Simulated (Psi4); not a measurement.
C₃H₉O₂Si, charge -1, singlet, at a GFN2-xTB geometry (a state made from the parent by changing its charge) (a gas-phase anion, which may not be bound at this level); BLYP/STO-3G in Psi4.

Here is a job for Psi4.
```
memory 2 GB

molecule mol {
-1 1
C     2.468423    0.304777    0.591192
C     1.601921    0.337097   -0.668718
O     0.340213    0.813365   -0.427740
Si   -0.759264   -0.261522    0.292886
C    -2.407210    0.609490   -0.108393
O    -0.605525   -1.735167   -0.121187
H     2.013658   -0.384145    1.295940
H     3.480711   -0.023877    0.356825
H     2.505331    1.294494    1.043108
H     1.551147   -0.684410   -1.073877
H     2.080056    0.986852   -1.424421
H    -0.579328    0.032238    1.757781
H    -3.191469    0.135859    0.478720
H    -2.676943    0.500663   -1.155606
H    -2.409784    1.669867    0.128048
}

set {
  basis sto-3g
  reference rks
}

energy('blyp')
print_variables()
```

The log (banner, timings and long lists left out):

```
   => Loading Basis Set <=

    Name: STO-3G
    Role: ORBITAL
    Keyword: BASIS

         ---------------------------------------------------------
                                   SCF
               by Justin Turney, Rob Parrish, Andy Simmonett
                          and Daniel G. A. Smith
                              RKS Reference
         ---------------------------------------------------------

  ==> Geometry <==

    Molecular point group: c1
    Full point group: C1

    Geometry (in Angstrom), charge = -1, multiplicity = 1:

       Center              X                  Y                   Z               Mass
    ------------   -----------------  -----------------  -----------------  -----------------
         C            2.494440712283     0.337995846031     0.604515799530    12.000000000000
         C            1.627938712283     0.370315846031    -0.655394200470    12.000000000000
         O            0.366230712283     0.846583846031    -0.414416200470    15.994914619570
         SI          -0.733246287717    -0.228303153969     0.306209799530    27.976926534650
         C           -2.381192287717     0.642708846031    -0.095069200470    12.000000000000
         O           -0.579507287717    -1.701948153969    -0.107863200470    15.994914619570
         H            2.039675712283    -0.350926153969     1.309263799530     1.007825032230
         H            3.506728712283     0.009341846031     0.370148799530     1.007825032230
         H            2.531348712283     1.327712846031     1.056431799530     1.007825032230
         H            1.577164712283    -0.651191153969    -1.060553200470     1.007825032230
         H            2.106073712283     1.020070846031    -1.411097200470     1.007825032230
         H           -0.553310287717     0.065456846031     1.771104799530     1.007825032230
         H           -3.165451287717     0.169077846031     0.492043799530     1.007825032230
         H           -2.650925287717     0.533881846031    -1.142282200470     1.007825032230
         H           -2.383766287717     1.703085846031     0.141371799530     1.007825032230

  Running in c1 symmetry.

  Rotational constants: A =      0.17348  B =      0.06057  C =      0.05188 [cm^-1]
  Rotational constants: A =   5200.75800  B =   1815.83539  C =   1555.17416 [MHz]
  Nuclear repulsion =  319.726495062107858

  Charge       = -1
  Multiplicity = 1
  Electrons    = 58
  Nalpha       = 29
  Nbeta        = 29

  ==> Algorithm <==

[...]
   @DF-RKS iter   5:  -552.48786289089094   -1.12645e-02   1.14715e-03 DIIS/ADIIS
   @DF-RKS iter   6:  -552.48930030242877   -1.43741e-03   3.88165e-04 DIIS/ADIIS
   @DF-RKS iter   7:  -552.48947692805416   -1.76626e-04   6.03906e-05 DIIS
   @DF-RKS iter   8:  -552.48948221287264   -5.28482e-06   5.99086e-06 DIIS
   @DF-RKS iter   9:  -552.48948224816820   -3.52956e-08   2.93061e-06 DIIS
   @DF-RKS iter  10:  -552.48948225896606   -1.07979e-08   3.44177e-07 DIIS
  Energy and wave function converged.

  ==> Post-Iterations <==

   Electrons on quadrature grid:
      Ntotal   =   58.0000401142 ; deviation = 4.011e-05

    Orbital Energies [Eh]
    ---------------------

    Doubly Occupied:

[...]
    Virtual:

[...]
    Final Occupation by Irrep:
              A
    DOCC [    29 ]
    NA   [    29 ]
    NB   [    29 ]

  @DF-RKS Final Energy:  -552.48948225896606

   => Energetics <=

    Nuclear Repulsion Energy =            319.7264950621078583
    One-Electron Energy =               -1413.0771442952568577
    Two-Electron Energy =                 599.2837145197491964
    DFT Exchange-Correlation Energy =     -58.4225475455663599
    Empirical Dispersion Energy =           0.0000000000000000
    VV10 Nonlocal Energy =                  0.0000000000000000
    Total Energy =                       -552.4894822589660635

Computation Completed

Properties will be evaluated at   0.000000,   0.000000,   0.000000 [a0]

Properties computed using the SCF density matrix

 Multipole Moments:

 ------------------------------------------------------------------------------------
     Multipole            Electronic (a.u.)      Nuclear  (a.u.)        Total (a.u.)
 ------------------------------------------------------------------------------------

 L = 1.  Multiply by 2.5417464519 to convert [e a0] to [Debye]
 Dipole X            :         -1.9194957            2.8024650            0.8829693
 Dipole Y            :         -2.8659978            3.5781496            0.7121517
 Dipole Z            :         -1.5437862            1.4351498           -0.1086364
 Magnitude           :                                                    1.1395599

 ------------------------------------------------------------------------------------

  Variable Map:
  ----------------------------------------------------------------------------
[...]
  Array Variable Map:
  ----------------------------------------------------------------------------
[...]
[...]
```
